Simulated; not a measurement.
Reactions of `[F][InH][CH2]I`.

Computed with an electronic-structure code on PBE0-D4/def2-TZVP structures; ΔE is electronic, products minus reactants. CCSD(T)/CBS is the MP2 limit (def2-TZVPP, def2-QZVPP) plus CCSD(T) − MP2 in def2-TZVPP, frozen cores. This one scheme is used for every species. DFT in def2-TZVPP. def2 core potentials past Kr. For I, In, Se outer-core shells are correlated without core-valence functions, which leaves a few kJ/mol of doubt a bond. Scalar relativity is left out up to krypton. One conformer a species, not always the lowest.

| reaction | CCSD(T)/CBS(def2) (kJ/mol) |
| --- | --- |
| `[F][InH][CH2]I` + H₂Se → `[F][InH][SeH]` + `CI` | -122 |
| `[F][InH][CH2]I` + H₂O → `[OH][InH][F]` + `CI` | -33 |
| `[F][InH][CH2]I` + H–F → `FCI` + `[F][InH2]` | ? |
| `[F][InH][CH2]I` + HCl → `ClCI` + `[F][InH2]` | 75 |
| `[F][InH][CH2]I` + `BCC(O)=S` → `O[C](=S)[InH][F]` + `BCCI` | 6 |

(1) Fill in the missing values. (An estimate is asked.)

Largest T1 diagnostic: 0.019, for `O[C](=S)[InH][F]`.

Answers

(1) The program gave: `[F][InH][CH2]I` + H–F → `FCI` + `[F][InH2]`: +99.3 kJ/mol.

Wall-clock times of runs on species here (2 to 10 atoms): PBE0-D4/def2-TZVPP single point (14 runs), 0.15 to 5.5 s each; MP2/def2-QZVPP single point (6 runs), 3.4 to 28 s each. They ran on 2 to 4 threads of various AMD EPYC, Arm Neoverse and Intel Xeon processors (where recorded). Some hosts were shared, and the program was a development build.
